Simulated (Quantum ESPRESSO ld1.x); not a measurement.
The numbers below are computed, except where a source is named.
Question: Species: Th V. Configuration: [Rn]. Level of theory: scalar-relativistic Kohn-Sham, LDA (Slater exchange, Perdew-Wang correlation), spin-polarised, spherical densities, point nucleus (ld1.x of Quantum ESPRESSO 7.5). Some entries of the table are withheld. Estimate them.

| orbital | occ. | eigenvalue (hartree) | r(max) (bohr) | <r> (bohr) |
|---|---|---|---|---|
| 1s | 2 | -4042.98 | 0.0085 | 0.01409 |
| 2s | 2 | -750.760 | 0.050 | 0.05921 |
| 2p | 6 | -628.408 | 0.043 | 0.05488 |
| 3s | 2 | -189.080 | (1) | 0.1528 |
| 3p | 6 | (2) | 0.144 | 0.1566 |
| 3d | 10 | -124.357 | (3) | 0.1422 |
| 4s | 2 | -48.4320 | 0.315 | 0.3318 |
| 4p | 6 | -37.2733 | 0.336 | 0.3567 |
| 4d | 10 | -25.7249 | 0.338 | 0.3709 |
| 4f | 14 | -13.3518 | 0.295 | 0.3702 |
| 5s | 2 | -11.6420 | 0.657 | 0.6966 |
| 5p | 6 | -8.22904 | 0.735 | 0.7844 |
| 5d | 10 | -4.56585 | (4) | 0.9277 |
| 6s | 2 | -2.89448 | 1.41 | (5) |
| 6p | 6 | -2.03131 | 1.65 | 1.808 |

Answer: 
(1) 3s r(max) (bohr): 0.141
(2) 3p eigenvalue (hartree): -154.940
(3) 3d r(max) (bohr): 0.117
(4) 5d r(max) (bohr): 0.835
(5) 6s <r> (bohr): 1.513

The run behind this took 1 s of wall time on one thread (processor not recorded).
